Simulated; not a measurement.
Molecular dynamics of C$_{2}$H$_{8}$BFN$_{2}$

The input (input.yaml):

```yaml
crystal:
  periodic: [false, false, false]
  atoms:
    - { symbol: B, position_ang: [0.1581, 1.36, 0.8131] }
    - { symbol: "N", position_ang: [-0.0849, -0.1857, -0.0821] }
    - { symbol: C, position_ang: [0.7087, -1.3193, 0.3418] }
    - { symbol: C, position_ang: [-0.2237, -0.1063, -1.5202] }
    - { symbol: "N", position_ang: [-1.0533, 1.2877, 1.3733] }
    - { symbol: H, position_ang: [-1.1514, 0.147, 0.6675] }
    - { symbol: F, position_ang: [1.2689, 2.0587, 0.7119] }
    - { symbol: H, position_ang: [1.7319, -1.2625, -0.0464] }
    - { symbol: H, position_ang: [0.7496, -1.3377, 1.4293] }
    - { symbol: H, position_ang: [0.2593, -2.2528, -0.0125] }
    - { symbol: H, position_ang: [0.7497, -0.0129, -2.0154] }
    - { symbol: H, position_ang: [-0.8277, 0.7635, -1.7724] }
    - { symbol: H, position_ang: [-0.7183, -1.0051, -1.9041] }
    - { symbol: H, position_ang: [-1.567, 1.8655, 2.0162] }
magnetization:
  spin_polarized: true
basis:
  gaussian: { orbitals: STO-3G }
hamiltonian:
  xc: b3lyp
md:
  timestep: 0.5
  n_steps: 150
  ensemble: nve
  temperature: 600.0
  initial_velocities: maxwell_boltzmann
  seed: 175928
```

Command:

```bash
$ dft run input.yaml --threads 1 --pin off --max-ram 2048MiB --backend cpu --events-out ev --progress --plain --runs-dir out
```

It starts from a rough guess of a transition structure, not a stationary point.

Output, in part (one step line in 2, the closing report, with atoms numbered from 0):

```
md step     0: t =     0.00 fs  T =   600.0 K  F+E_penalty+E_count = -8465.29863489 eV  E_kin = 0.930672 eV  conserved = -8464.36796290 eV  (25 SCF iters)
md step     2: t =     1.00 fs  T =   544.7 K  F+E_penalty+E_count = -8465.21039042 eV  E_kin = 0.844846 eV  conserved = -8464.36554435 eV  (27 SCF iters)
md step     4: t =     2.00 fs  T =   394.8 K  F+E_penalty+E_count = -8464.97357952 eV  E_kin = 0.612377 eV  conserved = -8464.36120297 eV  (28 SCF iters)
md step     6: t =     3.00 fs  T =   306.9 K  F+E_penalty+E_count = -8464.83537508 eV  E_kin = 0.476036 eV  conserved = -8464.35933913 eV  (28 SCF iters)
md step     8: t =     4.00 fs  T =   355.5 K  F+E_penalty+E_count = -8464.91206572 eV  E_kin = 0.551444 eV  conserved = -8464.36062123 eV  (29 SCF iters)
md step    10: t =     5.00 fs  T =   490.4 K  F+E_penalty+E_count = -8465.12495712 eV  E_kin = 0.760641 eV  conserved = -8464.36431566 eV  (28 SCF iters)
md step    12: t =     6.00 fs  T =   574.7 K  F+E_penalty+E_count = -8465.25886163 eV  E_kin = 0.891489 eV  conserved = -8464.36737257 eV  (29 SCF iters)
md step    14: t =     7.00 fs  T =   525.3 K  F+E_penalty+E_count = -8465.17817444 eV  E_kin = 0.814796 eV  conserved = -8464.36337818 eV  (29 SCF iters)
md step    16: t =     8.00 fs  T =   502.2 K  F+E_penalty+E_count = -8465.13669335 eV  E_kin = 0.779037 eV  conserved = -8464.35765630 eV  (28 SCF iters)
md step    18: t =     9.00 fs  T =   682.2 K  F+E_penalty+E_count = -8465.42180716 eV  E_kin = 1.058185 eV  conserved = -8464.36362259 eV  (28 SCF iters)
md step    20: t =    10.00 fs  T =   875.0 K  F+E_penalty+E_count = -8465.72623158 eV  E_kin = 1.357287 eV  conserved = -8464.36894441 eV  (28 SCF iters)
md step    22: t =    11.00 fs  T =   883.1 K  F+E_penalty+E_count = -8465.73491342 eV  E_kin = 1.369808 eV  conserved = -8464.36510564 eV  (28 SCF iters)
md step    24: t =    12.00 fs  T =   809.9 K  F+E_penalty+E_count = -8465.61683937 eV  E_kin = 1.256229 eV  conserved = -8464.36061046 eV  (28 SCF iters)
md step    26: t =    13.00 fs  T =   816.7 K  F+E_penalty+E_count = -8465.62679582 eV  E_kin = 1.266731 eV  conserved = -8464.36006513 eV  (28 SCF iters)
md step    28: t =    14.00 fs  T =   933.4 K  F+E_penalty+E_count = -8465.80997537 eV  E_kin = 1.447766 eV  conserved = -8464.36220963 eV  (27 SCF iters)
md step    30: t =    15.00 fs  T =  1077.6 K  F+E_penalty+E_count = -8466.03777265 eV  E_kin = 1.671543 eV  conserved = -8464.36622931 eV  (28 SCF iters)
md step    32: t =    16.00 fs  T =  1105.9 K  F+E_penalty+E_count = -8466.08447268 eV  E_kin = 1.715311 eV  conserved = -8464.36916145 eV  (27 SCF iters)
md step    34: t =    17.00 fs  T =   946.0 K  F+E_penalty+E_count = -8465.83241531 eV  E_kin = 1.467432 eV  conserved = -8464.36498317 eV  (27 SCF iters)
md step    36: t =    18.00 fs  T =   772.9 K  F+E_penalty+E_count = -8465.55749191 eV  E_kin = 1.198906 eV  conserved = -8464.35858640 eV  (26 SCF iters)
md step    38: t =    19.00 fs  T =   800.6 K  F+E_penalty+E_count = -8465.60412251 eV  E_kin = 1.241809 eV  conserved = -8464.36231389 eV  (27 SCF iters)
md step    40: t =    20.00 fs  T =   923.0 K  F+E_penalty+E_count = -8465.79821882 eV  E_kin = 1.431752 eV  conserved = -8464.36646722 eV  (27 SCF iters)
md step    42: t =    21.00 fs  T =   992.3 K  F+E_penalty+E_count = -8465.90338501 eV  E_kin = 1.539202 eV  conserved = -8464.36418279 eV  (27 SCF iters)
md step    44: t =    22.00 fs  T =  1056.2 K  F+E_penalty+E_count = -8466.00161453 eV  E_kin = 1.638327 eV  conserved = -8464.36328761 eV  (27 SCF iters)
md step    46: t =    23.00 fs  T =  1151.5 K  F+E_penalty+E_count = -8466.14993771 eV  E_kin = 1.786134 eV  conserved = -8464.36380384 eV  (27 SCF iters)
md step    48: t =    24.00 fs  T =  1264.3 K  F+E_penalty+E_count = -8466.32503654 eV  E_kin = 1.961155 eV  conserved = -8464.36388153 eV  (27 SCF iters)
md step    50: t =    25.00 fs  T =  1373.5 K  F+E_penalty+E_count = -8466.49659380 eV  E_kin = 2.130395 eV  conserved = -8464.36619900 eV  (27 SCF iters)
md step    52: t =    26.00 fs  T =  1390.5 K  F+E_penalty+E_count = -8466.52514084 eV  E_kin = 2.156847 eV  conserved = -8464.36829340 eV  (26 SCF iters)
md step    54: t =    27.00 fs  T =  1252.7 K  F+E_penalty+E_count = -8466.30803756 eV  E_kin = 1.943083 eV  conserved = -8464.36495493 eV  (26 SCF iters)
md step    56: t =    28.00 fs  T =  1085.1 K  F+E_penalty+E_count = -8466.04291535 eV  E_kin = 1.683179 eV  conserved = -8464.35973589 eV  (25 SCF iters)
md step    58: t =    29.00 fs  T =  1064.6 K  F+E_penalty+E_count = -8466.01296253 eV  E_kin = 1.651288 eV  conserved = -8464.36167454 eV  (26 SCF iters)
md step    60: t =    30.00 fs  T =  1137.3 K  F+E_penalty+E_count = -8466.12985701 eV  E_kin = 1.764109 eV  conserved = -8464.36574836 eV  (26 SCF iters)
md step    62: t =    31.00 fs  T =  1172.9 K  F+E_penalty+E_count = -8466.18295426 eV  E_kin = 1.819246 eV  conserved = -8464.36370851 eV  (26 SCF iters)
md step    64: t =    32.00 fs  T =  1214.7 K  F+E_penalty+E_count = -8466.24648061 eV  E_kin = 1.884182 eV  conserved = -8464.36229815 eV  (26 SCF iters)
md step    66: t =    33.00 fs  T =  1303.9 K  F+E_penalty+E_count = -8466.38697980 eV  E_kin = 2.022556 eV  conserved = -8464.36442390 eV  (27 SCF iters)
md step    68: t =    34.00 fs  T =  1366.7 K  F+E_penalty+E_count = -8466.48624398 eV  E_kin = 2.119850 eV  conserved = -8464.36639375 eV  (27 SCF iters)
md step    70: t =    35.00 fs  T =  1331.7 K  F+E_penalty+E_count = -8466.43150202 eV  E_kin = 2.065574 eV  conserved = -8464.36592778 eV  (26 SCF iters)
md step    72: t =    36.00 fs  T =  1215.3 K  F+E_penalty+E_count = -8466.24942398 eV  E_kin = 1.885153 eV  conserved = -8464.36427083 eV  (26 SCF iters)
md step    74: t =    37.00 fs  T =  1084.8 K  F+E_penalty+E_count = -8466.04569332 eV  E_kin = 1.682592 eV  conserved = -8464.36310182 eV  (26 SCF iters)
md step    76: t =    38.00 fs  T =   995.2 K  F+E_penalty+E_count = -8465.90653970 eV  E_kin = 1.543748 eV  conserved = -8464.36279212 eV  (25 SCF iters)
md step    78: t =    39.00 fs  T =   964.6 K  F+E_penalty+E_count = -8465.86013446 eV  E_kin = 1.496140 eV  conserved = -8464.36399491 eV  (26 SCF iters)
md step    80: t =    40.00 fs  T =   956.2 K  F+E_penalty+E_count = -8465.84815083 eV  E_kin = 1.483233 eV  conserved = -8464.36491787 eV  (26 SCF iters)
md step    82: t =    41.00 fs  T =   957.7 K  F+E_penalty+E_count = -8465.84781403 eV  E_kin = 1.485567 eV  conserved = -8464.36224673 eV  (27 SCF iters)
md step    84: t =    42.00 fs  T =  1032.3 K  F+E_penalty+E_count = -8465.96607026 eV  E_kin = 1.601277 eV  conserved = -8464.36479336 eV  (26 SCF iters)
md step    86: t =    43.00 fs  T =  1088.5 K  F+E_penalty+E_count = -8466.05682985 eV  E_kin = 1.688458 eV  conserved = -8464.36837168 eV  (26 SCF iters)
md step    88: t =    44.00 fs  T =   996.9 K  F+E_penalty+E_count = -8465.91246037 eV  E_kin = 1.546326 eV  conserved = -8464.36613442 eV  (26 SCF iters)
md step    90: t =    45.00 fs  T =   815.9 K  F+E_penalty+E_count = -8465.62794494 eV  E_kin = 1.265563 eV  conserved = -8464.36238185 eV  (26 SCF iters)
md step    92: t =    46.00 fs  T =   677.6 K  F+E_penalty+E_count = -8465.41187656 eV  E_kin = 1.050962 eV  conserved = -8464.36091452 eV  (27 SCF iters)
md step    94: t =    47.00 fs  T =   638.3 K  F+E_penalty+E_count = -8465.35250393 eV  E_kin = 0.990006 eV  conserved = -8464.36249810 eV  (27 SCF iters)
md step    96: t =    48.00 fs  T =   643.3 K  F+E_penalty+E_count = -8465.36315550 eV  E_kin = 0.997886 eV  conserved = -8464.36526903 eV  (27 SCF iters)
md step    98: t =    49.00 fs  T =   607.5 K  F+E_penalty+E_count = -8465.30723401 eV  E_kin = 0.942358 eV  conserved = -8464.36487609 eV  (27 SCF iters)
md step   100: t =    50.00 fs  T =   557.6 K  F+E_penalty+E_count = -8465.22696850 eV  E_kin = 0.864947 eV  conserved = -8464.36202182 eV  (27 SCF iters)
md step   102: t =    51.00 fs  T =   604.3 K  F+E_penalty+E_count = -8465.29876848 eV  E_kin = 0.937402 eV  conserved = -8464.36136602 eV  (27 SCF iters)
md step   104: t =    52.00 fs  T =   763.7 K  F+E_penalty+E_count = -8465.55058576 eV  E_kin = 1.184517 eV  conserved = -8464.36606830 eV  (27 SCF iters)
md step   106: t =    53.00 fs  T =   871.9 K  F+E_penalty+E_count = -8465.72106109 eV  E_kin = 1.352360 eV  conserved = -8464.36870136 eV  (27 SCF iters)
md step   108: t =    54.00 fs  T =   824.1 K  F+E_penalty+E_count = -8465.64377496 eV  E_kin = 1.278311 eV  conserved = -8464.36546412 eV  (28 SCF iters)
md step   110: t =    55.00 fs  T =   715.6 K  F+E_penalty+E_count = -8465.47210245 eV  E_kin = 1.109975 eV  conserved = -8464.36212714 eV  (27 SCF iters)
md step   112: t =    56.00 fs  T =   667.5 K  F+E_penalty+E_count = -8465.39698438 eV  E_kin = 1.035313 eV  conserved = -8464.36167114 eV  (27 SCF iters)
md step   114: t =    57.00 fs  T =   698.9 K  F+E_penalty+E_count = -8465.44802608 eV  E_kin = 1.084023 eV  conserved = -8464.36400320 eV  (26 SCF iters)
md step   116: t =    58.00 fs  T =   736.5 K  F+E_penalty+E_count = -8465.50748484 eV  E_kin = 1.142368 eV  conserved = -8464.36511651 eV  (28 SCF iters)
md step   118: t =    59.00 fs  T =   758.3 K  F+E_penalty+E_count = -8465.53931770 eV  E_kin = 1.176275 eV  conserved = -8464.36304288 eV  (26 SCF iters)
md step   120: t =    60.00 fs  T =   823.9 K  F+E_penalty+E_count = -8465.64367478 eV  E_kin = 1.277939 eV  conserved = -8464.36573540 eV  (27 SCF iters)
md step   122: t =    61.00 fs  T =   874.1 K  F+E_penalty+E_count = -8465.72160610 eV  E_kin = 1.355819 eV  conserved = -8464.36578671 eV  (26 SCF iters)
md step   124: t =    62.00 fs  T =   908.3 K  F+E_penalty+E_count = -8465.77291177 eV  E_kin = 1.408862 eV  conserved = -8464.36404932 eV  (27 SCF iters)
md step   126: t =    63.00 fs  T =   957.0 K  F+E_penalty+E_count = -8465.85139364 eV  E_kin = 1.484346 eV  conserved = -8464.36704791 eV  (27 SCF iters)
md step   128: t =    64.00 fs  T =   931.5 K  F+E_penalty+E_count = -8465.81002793 eV  E_kin = 1.444945 eV  conserved = -8464.36508250 eV  (26 SCF iters)
md step   130: t =    65.00 fs  T =   877.2 K  F+E_penalty+E_count = -8465.72218930 eV  E_kin = 1.360604 eV  conserved = -8464.36158566 eV  (27 SCF iters)
md step   132: t =    66.00 fs  T =   906.0 K  F+E_penalty+E_count = -8465.76673963 eV  E_kin = 1.405258 eV  conserved = -8464.36148125 eV  (26 SCF iters)
md step   134: t =    67.00 fs  T =  1023.9 K  F+E_penalty+E_count = -8465.95171381 eV  E_kin = 1.588253 eV  conserved = -8464.36346086 eV  (25 SCF iters)
md step   136: t =    68.00 fs  T =  1171.8 K  F+E_penalty+E_count = -8466.18040508 eV  E_kin = 1.817618 eV  conserved = -8464.36278659 eV  (26 SCF iters)
md step   138: t =    69.00 fs  T =  1355.8 K  F+E_penalty+E_count = -8466.46692663 eV  E_kin = 2.102980 eV  conserved = -8464.36394679 eV  (26 SCF iters)
md step   140: t =    70.00 fs  T =  1519.0 K  F+E_penalty+E_count = -8466.72489342 eV  E_kin = 2.356118 eV  conserved = -8464.36877538 eV  (26 SCF iters)
md step   142: t =    71.00 fs  T =  1522.7 K  F+E_penalty+E_count = -8466.72856009 eV  E_kin = 2.361816 eV  conserved = -8464.36674374 eV  (26 SCF iters)
md step   144: t =    72.00 fs  T =  1440.0 K  F+E_penalty+E_count = -8466.59657012 eV  E_kin = 2.233580 eV  conserved = -8464.36299027 eV  (26 SCF iters)
md step   146: t =    73.00 fs  T =  1390.8 K  F+E_penalty+E_count = -8466.52351211 eV  E_kin = 2.157268 eV  conserved = -8464.36624452 eV  (27 SCF iters)
md step   148: t =    74.00 fs  T =  1295.1 K  F+E_penalty+E_count = -8466.37486859 eV  E_kin = 2.008872 eV  conserved = -8464.36599622 eV  (26 SCF iters)
md step   150: t =    75.00 fs  T =  1144.0 K  F+E_penalty+E_count = -8466.13769917 eV  E_kin = 1.774558 eV  conserved = -8464.36314074 eV  (24 SCF iters)
Total energy: -8466.13791057 eV, -311.1248296592 hartree
Atom 0 at     0.058503     1.116449     0.695211 Å, force     3.570331     1.361139    -0.601366 eV/Å
Atom 1 at     0.095928    -0.098892    -0.129502 Å, force    -0.329792     2.832202     1.211304 eV/Å
Atom 2 at     0.864186    -1.284828     0.275520 Å, force    -1.511977    -2.526596    -4.515297 eV/Å
Atom 3 at    -0.271635    -0.177491    -1.572625 Å, force     1.640621    -2.688774     0.932180 eV/Å
Atom 4 at    -1.029248     1.551060     1.400969 Å, force    -6.606162     1.213847     2.256775 eV/Å
Atom 5 at    -1.952977     1.028607     1.238006 Å, force     1.180755     0.207621     0.159185 eV/Å
Atom 6 at     1.137878     1.927116     0.873645 Å, force     0.045186    -0.852364    -0.377343 eV/Å
Atom 7 at     1.662967    -1.450778    -0.577133 Å, force    -0.769452    -0.063488     2.213781 eV/Å
Atom 8 at     1.239133    -1.384519     1.292044 Å, force     0.266481     0.550862     0.515923 eV/Å
Atom 9 at     0.053656    -2.113891     0.063171 Å, force     2.063059     0.509989     0.882289 eV/Å
Atom 10 at     0.675005    -0.346980    -2.174110 Å, force    -0.760828     0.649181     0.028130 eV/Å
Atom 11 at    -0.915373     0.578428    -2.012941 Å, force    -0.279608     0.714040     0.217414 eV/Å
Atom 12 at    -0.751348    -1.174947    -1.560541 Å, force    -0.685411     0.043570    -1.190227 eV/Å
Atom 13 at    -1.375931     2.432679     1.998116 Å, force     2.176795    -1.951227    -1.732746 eV/Å
Dipole moment:    -0.333098     0.036784     0.052760 e Å
```

All steps were run. The conserved energy stayed within 0.74 meV per atom of its start (net change 0.34 meV per atom), so the integration is sound. The kinetic energy rose, since the run started high on the potential surface and went downhill. A run of 0.075 ps of so small a system gives no equilibrium averages. The orbitals were unrestricted but ended closed-shell. Limits of this set-up: minimal basis.

The planned step would form N2–H6 and break B1–N2, N5–H6. These pairs go: N2–H6 1.35 → 2.71 Å, B1–N2 1.80 → 1.47 Å, N5–H6 1.34 → 1.07 Å. In the last frame they stand as before the step (other bonds may differ from the relaxed reactants and products). It ends as one piece, C2H8BFN2. Pairs count as bonded within 1.25 times the sum of covalent radii (0.12 Å more for H–H).

Last frame:

```xyz
14
Properties=species:S:1:pos:R:3
B 0.059 1.116 0.695
N 0.096 -0.099 -0.130
C 0.864 -1.285 0.276
C -0.272 -0.177 -1.573
N -1.029 1.551 1.401
H -1.953 1.029 1.238
F 1.138 1.927 0.874
H 1.663 -1.451 -0.577
H 1.239 -1.385 1.292
H 0.054 -2.114 0.063
H 0.675 -0.347 -2.174
H -0.915 0.578 -2.013
H -0.751 -1.175 -1.560
H -1.376 2.433 1.998
```

The run took 11 min on 1 thread of Arm Neoverse V1, on a shared host, peak memory 0.14 GiB.
